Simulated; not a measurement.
The selenium ion Se18+, 16 electrons, occupied as [Ne] 3s2 3p3 4f1 (not the ground configuration). Calculated with a radial shooting solver on a logarithmic mesh with Libxc functionals: scalar-relativistic Kohn-Sham, r2SCAN, spin-polarised, spherical densities, finite nucleus; open shells are filled with parallel spins first; meta-GGA in the generalised Kohn-Sham scheme; Fermi nuclear charge, rms radius 4.14 fm.

Normalised radial functions P(r) = r R(r), r in bohr:

```
   r/bohr * 2p down, o 3d up (the largest magnitude, 2.36, reaches the edge; | marks zero, & curves that meet)
 0.003852 &
 0.005521 o*
 0.007914 o *
  0.01134 o  *
  0.01626 o     *
   0.0233 o         *
   0.0334 |o               *
  0.04788 |o                          *
  0.06917 |  o                                     *
  0.09915 |      o                                            *
   0.1421 |             o                                        *
   0.2037 |                       o                    *
    0.292 |                         *       o
   0.4185 |        *                          o
   0.5998 | *                       o
   0.8597 *          o
    1.232 * o
    1.766 &
    2.532 &
```

2p down: eigenvalue -2139.2 eV, 0 radial nodes, <r> = 0.169 bohr, 90 % of the charge inside 0.275 bohr. 3d up (empty): eigenvalue -654.12 eV, 0 radial nodes, <r> = 0.444 bohr, 90 % of the charge inside 0.681 bohr.

Time and hardware: the calculation behind this took 0.12 s (wall time) on one thread of Intel Xeon Platinum 8375C. The host was shared with other jobs, which can slow a run.
